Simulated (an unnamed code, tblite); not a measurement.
Cost and result up the ladder for Au(CO)(OMe) (C₂H₃AuO₂) (8 atoms). Charge 0, multiplicity 1. Geometry: r2SCAN-D4/def2-SVP.

```xyz
8

Au   -0.001    1.280   -0.207
C    -0.970    2.868   -0.363
O    -1.638    3.793   -0.444
O     1.028   -0.347   -0.055
C     0.496   -1.616    0.210
H     0.004   -1.681    1.202
H     1.323   -2.350    0.206
H    -0.241   -1.947   -0.548
```

The unnamed code on 4 threads of Arm Neoverse V1 on a shared host; xTB runs through tblite. Times are rough, summed over both states, and most runs start from the orbitals of an earlier one. No level here is sound enough to serve as a yardstick. The other state is a triplet.

In the def2 sets Au takes a core potential; there is no spin–orbit coupling. The xTB rows come from tblite.

xTB has no spin-polarisation term.

```json
{"level": "GFN1-xTB", "functions": "31", "vertical triplet (eV)": "3.02"}
{"level": "GFN2-xTB", "functions": "28", "vertical triplet (eV)": "3.61"}
{"level": "PBE-D4/def2-TZVP (with forces)", "functions": "182", "wall time": "9.5 s", "vertical triplet (eV)": "3.91"}
{"level": "r2SCAN-D4/def2-TZVP", "functions": "182", "wall time": "21 s", "vertical triplet (eV)": "3.90"}
```
